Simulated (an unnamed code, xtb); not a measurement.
Final energies of CH7FSi2 (drawn as FC[SiH2][SiH3]), multiplicity 1 in kcal/mol relative to the start "positions of C2 and Si3 exchanged", each level at its own relaxed geometry (xtb for GFN2-xTB, else the unnamed code in def2-TZVP; the unnamed code runs restricted). A star marks a level that ends at another structure (bonds, symmetry or shape) than B3LYP (VWN5). An optimiser finds the nearest stationary point, so a lower structure may exist.

The structure taken as zero, at B3LYP (VWN5)/def2-TZVP:

```xyz
11

F     -1.5707    -1.7723     0.0770
C     -0.1305     0.6315    -0.3812
Si    -1.5020    -0.2299     0.5362
Si     1.5882    -0.1381    -0.2830
H     -1.2585    -0.2124     1.9960
H     -2.8221     0.3689     0.2358
H     -0.0690     1.6516     0.0179
H     -0.4112     0.7271    -1.4353
H      1.6104    -1.4540    -0.9617
H      1.9844    -0.3223     1.1346
H      2.5809     0.7499    -0.9362
```
Charge 0, spin multiplicity 1.

| start | ends at B3LYP (VWN5) as | GFN2-xTB | PBE | B3LYP (VWN5) |
|---|---|---|---|---|
| positions of F1 and C2 exchanged | complex of CH6Si2 + FH (closest contact C···H 2.1 Å), F.[SiH2]=C[SiH3] (C1) | 86.1* | 70.7 | 74.5 |
| positions of C2 and Si3 exchanged | F[SiH2]C[SiH3] (C1) | 0.0 | 0.0 | 0.0 |
| bond C2-Si3 stretched by 0.9 A | same bonds (C1) | 51.9 | 53.0 | 57.4 |

* positions of F1 and C2 exchanged, GFN2-xTB: complex of CH3FSi + H4Si (closest contact F···H 3.0 Å), FC=[SiH2].[SiH4] (C1).

positions of F1 and C2 exchanged at B3LYP (VWN5): On the way the run lingered on a plateau 4.91 kcal/mol above its end.
positions of F1 and C2 exchanged at B3LYP (VWN5): Distances between the pieces and their soft modes are only loosely converged.
